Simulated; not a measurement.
Program: an electronic-structure code. Geometries: PBE0-D4/def2-TZVP. ΔE: electronic, gas phase. CBS: MP2 limit from def2 TZ/QZ plus the TZ coupled-cluster correction, frozen cores. DFT in def2-TZVPP. B3LYP here is the variant with VWN-RPA as its local correlation; programs differ in this. For Ge outer-core shells are correlated without core-valence functions, which leaves a few kJ/mol of doubt a bond. Scalar relativity is left out up to krypton. One conformer a species, not always the lowest.

Consider the ligand exchange at a Ge–C bond: `S=C[CH2][GeH3]` + `F[SiH]1CN1` → `F[SiH]1C[N]1[GeH3]` + `CC=S`.

`S=C[CH2][GeH3]`:

```xyz
10

S     1.186    1.927   -1.526
C     1.219    0.554   -0.675
C     0.177   -0.477   -0.651
Ge   -0.981   -0.169    0.937
H     2.068    0.362   -0.012
H    -0.469   -0.427   -1.528
H     0.596   -1.480   -0.530
H    -1.707    1.168    0.751
H    -0.106   -0.129    2.199
H    -1.983   -1.330    1.035
```

`F[SiH]1CN1`:

Z-matrix (Å, degrees):
```
Si
C 1 1.818
N 1 1.674 2 51.1
F 1 1.594 2 118.8 3 109.6
H 1 1.471 2 129.4 3 -99.7
H 2 1.091 1 116.4 3 -106.3
H 2 1.088 1 126.3 3 99.7
H 3 1.005 1 139.6 2 114.0
```

`F[SiH]1C[N]1[GeH3]`:

Z-matrix (Å, degrees):
```
Si
C 1 1.817
N 1 1.665 2 51.2
F 1 1.591 2 121.8 3 -105.4
H 1 1.472 2 126.6 3 104.3
H 2 1.091 1 120.3 3 102.9
H 2 1.091 1 122.8 3 -102.3
Ge 3 1.823 1 160.6 2 174.5
H 8 1.535 3 107.2 1 2.9
H 8 1.540 3 109.7 1 123.3
H 8 1.541 3 109.0 1 -117.4
```

`CC=S`:

Z-matrix (Å, degrees):
```
C
C 1 1.482
H 1 1.096 2 109.7
H 1 1.096 2 109.7 3 116.1
H 1 1.089 2 111.8 3 -122.0
S 2 1.608 1 126.2 3 122.0
H 2 1.094 1 114.7 3 -58.0
```

```csv
level,ΔE (kJ/mol),difference from CCSD(T)/CBS
PBE-D4,-23.3,7.2
r2SCAN-D4,-27.4,3.1
PBE0-D4,-26.8,3.7
B3LYP-D4,-32.2,-1.7
ωB97X-V,-32.9,-2.4
ωB97M-V,-30.2,0.3
B2PLYP,-33.9,-3.4
PBE,-23.2,7.3
r2SCAN,-27.2,3.3
PBE0,-26.6,3.9
B3LYP,-32.1,-1.6
HF/def2-TZVPP,-48.3,-17.8
MP2/def2-TZVPP,-32.9,-2.4
SCS-MP2/def2-TZVPP,-37.6,-7.1
CCSD/def2-TZVPP,-35.8,-5.3
CCSD(T)/def2-TZVPP,-34.0,-3.5
HF/def2-QZVPP,-49.2,-18.7
MP2/def2-QZVPP,-31.2,-0.7
SCS-MP2/def2-QZVPP,-36.2,-5.7
HF/CBS(def2),-49.3,-18.8
MP2/CBS(def2),-29.5,1.0
CCSD/CBS(def2),-32.3,-1.8
CCSD(T)/CBS,-30.5,0
```

Largest T1 diagnostic among the species: 0.016.

In def2-TZVPP, CCSD(T) changes the Hartree–Fock value by +14.3 kJ/mol (the triples alone add +1.8 kJ/mol) and MP2 changes it by +15.4 kJ/mol. From PBE to PBE0 (25 % exact exchange), in def2-TZVPP and without D4, ΔE moves by −3.4 kJ/mol.

CCSD(T)/CBS has its own doubt, a few kJ/mol and more with outer-core shells, so smaller differences from it don't rank the levels.

Wall-clock times of runs on species here (7 to 11 atoms): PBE-D4/def2-TZVPP single point (4 runs), 1 to 4 s each; B3LYP-D4/def2-TZVPP single point (4 runs), 1.3 to 8 s each; B97M-V/def2-TZVPP single point (3 runs), 3.5 to 7.5 s each; wB97M-V/def2-TZVPP single point (4 runs), 3.6 to 19 s each; PBE0-D4/def2-TZVP relaxation (4 runs), 6 to 41 s each; CCSD(T)/def2-TZVPP single point (4 runs), 10 s to 3.7 min each. They ran on 2 to 4 threads of various AMD EPYC and Arm Neoverse processors (where recorded). Some hosts were shared, so the times are rough. The program was a development build.
